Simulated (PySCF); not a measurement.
Shifts of the heteroatoms

Structure with atom numbers: `[CH2:1]=[C:2]([SiH2:3]/[N:4]=[CH:5]/[CH3:6])[CH:7]1[CH2:8][CH2:9]1`. Each H is labelled by its parent atom. Ha(C8), Ha(C9) are cis to C2 on the ring; Ha(C1) is cis to Si3; Hb(C8), Hb(C9) are trans to C2 on the ring; Hb(C1) is trans to Si3.

Computed data (PySCF): PBE0-D3(BJ)/def2-SVP structure, shieldings: GIAO PBE0/pcSseg-1. No solvent model, one conformer, non-relativistic, equivalent nuclei averaged.

(1) Where does 29Si resonate?

(2) Predict the 15N NMR data.

## Answers

(1) 
```tsv
atoms	environment	σ (ppm)	δ (ppm)
Si3	silicon bonded to C, N, 2 H	385.7	-41.7
```

Shieldings were converted by a linear fit to measured shifts: 29Si: δ = 279.39 − 0.832σ (rms 9.7 ppm, 87 shifts, 23.4 ppm with the 5 outliers that the fit left out vs TMS, solution or neat liquid). A few per cent of atoms miss by over 2 rms, more outside the fitted compound classes.

On a 500 MHz spectrometer 29Si resonates near 99.3 MHz, so 1 ppm is 99.3 Hz.

(2) 
```tsv
atoms	environment	σ (ppm)	δ (ppm)
N4	imine nitrogen	-112.4	-47.5
```

Shieldings were converted by a linear fit to measured shifts: 15N: δ = -150.45 − 0.916σ (rms 7.2 ppm, 79 shifts vs CH3NO2, solution or neat liquid). A few per cent of atoms miss by over 2 rms, more outside the fitted compound classes.

On a 600 MHz spectrometer 15N resonates near 60.8 MHz, so 1 ppm is 60.8 Hz.

Cost: the PBE0/pcSseg-1 NMR shielding run behind this (22 atoms in its input) took 83 s of wall time on one thread of Arm Neoverse N1, with a peak memory of 1.1 GiB. The host was shared with other jobs.
